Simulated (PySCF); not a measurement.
Two-component Hartree-Fock for Ds⁷³⁺ (darmstadtium, charge +73)

Start: [Kr] 4d1; 4d3/2 filled at m_j = +3/2. Calculated with PySCF 2.14 in an even-tempered Gaussian basis (15 s from 16 bohr⁻², ratio 2.8; 14 p from 20 bohr⁻², ratio 2.8; 9 d from 20 bohr⁻², ratio 2.8; 3 f from 72 bohr⁻², ratio 3): generalised Hartree-Fock with the X2C-1e Hamiltonian and a Gaussian nucleus; one run each with spin-orbit coupling (SO) switched off, then screened by Boettger's factors.

| spinor shell | electrons | ε, spin-free (eV) | ε, screened SO (eV) | weight of nominal j (screened SO) | rms radius, screened SO (bohr) |
| --- | --- | --- | --- | --- | --- |
| 1s1/2 | 2 | -188027.5 | -187747.9 | 1.000 | 0.0112 |
| 2s1/2 | 2 | -42024.7 | -41931.0 | 1.000 | 0.0459 |
| 2p1/2 | 2 | -33342.6 | -40874.5 | 1.000 | 0.0376 |
| 2p3/2 | 4 | -33342.6 | -31107.2 | 1.000 | 0.0498 |
| 3s1/2 | 2 | -14693.7 | -14660.3 | 1.000 | 0.118 |
| 3p1/2 | 2 | -12316.7 | -14184.6 | 1.000 | 0.110 |
| 3p3/2 | 4 | -12316.7 | -11729.0 | 1.000 | 0.133 |
| 3d3/2 | 4 | -10789.0 | -11040.9 | 1.000 | 0.113 |
| 3d5/2 | 6 | -10789.0 | -10599.8 | 1.000 | 0.119 |
| 4s1/2 | 2 | -6938.7 | -6926.9 | 1.000 | 0.247 |
| 4p1/2 | 2 | -6086.8 | -6722.5 | 1.000 | 0.238 |
| 4p3/2 | 4 | -6086.8 | -5882.4 | 1.000 | 0.269 |
| 4d3/2 | 1 | -5505.9 | -5594.1 | 1.000 | 0.256 |

| quantity | spin-free | screened SO |
| --- | --- | --- |
| E (hartree) | -39722.27017 | -40045.10903 |
| M_J | 3/2 | 3/2 |
| ⟨J²⟩ | 4.099 | 3.750 |
| ⟨L²⟩ | 6.000 | 6.530 |
| ⟨S²⟩ | 0.750 | 1.279 |

Each row is a mean over spinors that exchange with the open shell spreads, by up to 22.321 eV (4p1/2).

Breit and QED terms are absent; they matter most for the inner s and p1/2 levels.

Densities and radii are taken from the X2C orbitals without a picture-change correction, which distorts them close to the nucleus.

Without spin-orbit coupling the j labels of p, d and f shells carry no meaning; the spin-free column gives the mean over the occupied spinors of each nl shell, and its ⟨J²⟩ belongs to a mixture of degenerate components.

Timing: of two timed runs behind this, the shorter needed 8.2 s of wall time and the longer 22 s, on one thread of Intel Xeon Platinum 8259CL. The hosts were shared with other jobs, which can slow a run. Work shared with other runs, such as the integrals, isn't counted.
